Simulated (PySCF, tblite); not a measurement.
Isomers of C4H3ClP2. Calculated harmonic vibrations of the isolated species, GFN2-xTB (tblite), most abundant isotopes, no scaling. Against measured fundamentals such values can be off by several per cent, at times by over 20. One conformer each.

Electronic energies: PBE0/pcSseg-1 single points on the GFN2-xTB geometries (PySCF, gas phase).

| SMILES | electronic energy, lowest = 0 (kcal/mol) |
| --- | --- |
| Clc1cpcpc1 | 0.0 |
| Clc1pcccp1 | 3.7 |
| Clc1ccpcp1 | 1.9 |
| Clc1cpccp1 | 3.6 |

Task: How do GFN2-xTB zero-point energies change the relative energies?

Result: 
```tsv
SMILES	ZPE (kcal/mol)	of it from modes above 1550 cm⁻¹	electronic (kcal/mol)	with ZPE, lowest = 0 (kcal/mol)	lowest mode (cm⁻¹)	rings
Clc1cpcpc1	35.4	13.0	0.0	0.0	126	1
Clc1ccpcp1	35.4	13.0	1.9	2.0	100	1
Clc1cpccp1	35.4	12.9	3.6	3.6	108	1
Clc1pcccp1	35.5	13.0	3.7	3.9	101	1
```

The zero-point energies span 0.1 kcal/mol, from `Clc1cpccp1` to `Clc1pcccp1`. The order is unchanged.

Task: And how do the electronic energies of GFN2-xTB itself compare?

Result: `Clc1cpcpc1` 0.0; `Clc1ccpcp1` 2.4; `Clc1cpccp1` 1.2; `Clc1pcccp1` 3.9 kcal/mol, lowest = 0. Against the energies above, taken from the same isomer `Clc1cpcpc1`, the largest difference is 2.4 kcal/mol.

Task: What do entropy and thermal enthalpy add at 298.15 K and 1 bar (rigid rotor, harmonic oscillator, one conformer each)?

Result: 
| SMILES | point group | symmetry number | S (cal/(mol K)) | H − H(0) (kcal/mol) | ZPE + H − H(0) − TS (kcal/mol) |
| --- | --- | --- | --- | --- | --- |
| Clc1cpcpc1 | C2v | 2 | 82.7 | 4.88 | 15.6 |
| Clc1ccpcp1 | Cs | 1 | 84.2 | 4.90 | 15.2 |
| Clc1cpccp1 | Cs | 1 | 84.3 | 4.91 | 15.1 |
| Clc1pcccp1 | C2v | 2 | 83.1 | 4.94 | 15.7 |

Wall times with 10 atoms in the input, where recorded: PBE0/pcSseg-1 NMR shielding in PySCF (4 runs), 22 to 54 s each. They ran on one thread of Arm Neoverse N1 or Arm Neoverse V1 (where recorded). Some hosts were shared, so the times are rough.
